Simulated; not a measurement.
## Nudged elastic band run: Hf$_{4}$CS$_{8}$O

Input file:

```yaml
crystal:
  lattice:
    - [7.3, 0.0, 0.0]
    - [-3.65, 6.321985, 0.0]
    - [0.0, 0.0, 13.9]
  atoms:
    - { symbol: Hf, position: [0.02467437, -0.02299309, 0.15425259] }
    - { symbol: S, position: [0.35363999, 0.14146014, 0.26139905] }
    - { symbol: S, position: [0.17566199, 0.31947781, 0.06541019] }
    - { symbol: Hf, position: [0.02035125, 0.47479805, 0.19677473] }
    - { symbol: S, position: [0.38770781, 0.65860545, 0.26844018] }
    - { symbol: S, position: [0.17576978, 0.78566321, 0.06544347] }
    - { symbol: Hf, position: [0.51826531, -0.02313374, 0.15417611] }
    - { symbol: S, position: [0.83650719, 0.10742521, 0.26843508] }
    - { symbol: S, position: [0.70950278, 0.31938823, 0.06545574] }
    - { symbol: Hf, position: [0.51811612, 0.47045769, 0.15425082] }
    - { symbol: S, position: [0.83663379, 0.65849313, 0.26829921] }
    - { symbol: S, position: [0.68708376, 0.80804367, 0.05221893] }
    - { symbol: C, position: [0.02032478, 0.47480373, 0.36154815] }
    - { symbol: O, position: [0.02024848, 0.47486571, 0.44375155] }
basis:
  ecutwfc: 420.0
kpoints:
  mp_grid: { grid: [2, 2, 1] }
hamiltonian:
  xc: pbe
  dispersion: d3bj
scf:
  occupations: { method: gaussian, width: 0.02 }
  lower_state_search: "off"
neb:
  images: 5
  f_tol: 0.05
  initial_path: idpp
  max_iterations: 78
  final_atoms:
    - { symbol: Hf, position: [0.01826531, -0.02313374, 0.15417611] }
    - { symbol: S, position: [0.33650719, 0.10742521, 0.26843508] }
    - { symbol: S, position: [0.20950278, 0.31938823, 0.06545574] }
    - { symbol: Hf, position: [0.01811612, 0.47045769, 0.15425082] }
    - { symbol: S, position: [0.33663379, 0.65849313, 0.26829921] }
    - { symbol: S, position: [0.18708376, 0.80804367, 0.05221893] }
    - { symbol: Hf, position: [0.52467437, -0.02299309, 0.15425259] }
    - { symbol: S, position: [0.85363999, 0.14146014, 0.26139905] }
    - { symbol: S, position: [0.67566199, 0.31947781, 0.06541019] }
    - { symbol: Hf, position: [0.52035125, 0.47479805, 0.19677473] }
    - { symbol: S, position: [0.88770781, 0.65860545, 0.26844018] }
    - { symbol: S, position: [0.67576978, 0.78566321, 0.06544347] }
    - { symbol: C, position: [0.52032478, 0.47480373, 0.36154815] }
    - { symbol: O, position: [0.52024848, 0.47486571, 0.44375155] }
  order_check: true
```

Launched with:

```bash
$ dft run input.yaml --threads 2 --pin off --max-ram 5120MiB --backend cpu --events-out ev --progress --plain --runs-dir out
```

Output, in part (warnings, iteration lines):

```
NEB end point (image 0): max|allowed force component| = 2.032e-2 eV/Å (the criterion of neb.relax_end_points is 1.000e-2)
NEB end point (image 6): max|allowed force component| = 2.033e-2 eV/Å (the criterion of neb.relax_end_points is 1.000e-2)
NEB iter   1: max|band force component| = 8.731e0 eV/Å  barrier→ = 1.0516 eV  barrier← = 1.0516 eV  Δτ_max = 0.1961 Å  (56 SCF iters)
NEB iter   2: max|band force component| = 7.937e-1 eV/Å  barrier→ = 0.5727 eV  barrier← = 0.5727 eV  Δτ_max = 0.1974 Å  (50 SCF iters)
NEB iter   3: max|band force component| = 6.066e-1 eV/Å  barrier→ = 0.3251 eV  barrier← = 0.3251 eV  CI = image 5  Δτ_max = 0.1994 Å  (45 SCF iters)
NEB iter   4: max|band force component| = 4.814e-1 eV/Å  barrier→ = 0.3716 eV  barrier← = 0.3716 eV  CI = image 5  Δτ_max = 0.2000 Å  (42 SCF iters)
NEB iter   5: max|band force component| = 3.956e-1 eV/Å  barrier→ = 0.3365 eV  barrier← = 0.3365 eV  CI = image 5  Δτ_max = 0.2000 Å  (44 SCF iters)
NEB iter   6: max|band force component| = 7.156e-1 eV/Å  barrier→ = 0.3583 eV  barrier← = 0.3583 eV  CI = image 1  Δτ_max = 0.0997 Å  (43 SCF iters)
NEB iter   7: max|band force component| = 4.320e0 eV/Å  barrier→ = 0.3519 eV  barrier← = 0.3519 eV  CI = image 1  Δτ_max = 0.0501 Å  (43 SCF iters)
NEB iter   8: max|band force component| = 7.492e-1 eV/Å  barrier→ = 0.3443 eV  barrier← = 0.3443 eV  CI = image 1  Δτ_max = 0.1009 Å  (40 SCF iters)
[... lines left out ...]
NEB iter  78: max|band force component| = 6.170e-2 eV/Å  barrier→ = 0.2768 eV  barrier← = 0.2768 eV  CI = image 5  Δτ_max = 0.1975 Å  (33 SCF iters)
Error: NEB band did not converge after 78 iterations, 2 of which met `neb.f_tol` and sent the band, or an image, back on the path (`neb.climbing`): max|band force component| = 6.17e-2 eV/Å (threshold 5.0e-2); raise `neb.max_iterations` in a new run, which can start from the last band evaluated …
```

It did not converge within its limit. The band force fell under the threshold earlier too, but the program's further tests of the path sent the band on. The band didn't meet its force threshold, so its energies are provisional: the largest band force was still 0.06 eV/Å, and over the last iterations the top stayed at 0.28 eV. Neighbouring images lie up to 2.3 Å apart, so the band is torn or far too coarse. Limits of this set-up: slab without dipole correction, a typed lattice constant that wasn't relaxed here.

Final band (atoms are numbered from 1 in the order of the input):

```json
{"image": "0", "path coordinate (Å)": "0.00", "energy (eV)": "0.000", "Hf4–C13 (Å)": "2.29", "Hf10–C13 (Å)": "4.65"}
{"image": "1", "path coordinate (Å)": "2.29", "energy (eV)": "0.184", "Hf4–C13 (Å)": "4.16", "Hf10–C13 (Å)": "4.76"}
{"image": "2", "path coordinate (Å)": "4.58", "energy (eV)": "0.024", "Hf4–C13 (Å)": "4.53", "Hf10–C13 (Å)": "5.51"}
{"image": "3", "path coordinate (Å)": "6.87", "energy (eV)": "0.013", "Hf4–C13 (Å)": "4.55", "Hf10–C13 (Å)": "4.99"}
{"image": "4", "path coordinate (Å)": "9.16", "energy (eV)": "0.016", "Hf4–C13 (Å)": "5.25", "Hf10–C13 (Å)": "4.44"}
{"image": "5", "path coordinate (Å)": "11.45", "energy (eV)": "0.277", "Hf4–C13 (Å)": "5.05", "Hf10–C13 (Å)": "2.98"}
{"image": "6", "path coordinate (Å)": "12.28", "energy (eV)": "0.000", "Hf4–C13 (Å)": "4.65", "Hf10–C13 (Å)": "2.29"}
```

Time of the run: 50 min on 2 threads of AMD EPYC 7B13 (Zen 3), on a shared host, peak memory 2 GiB.
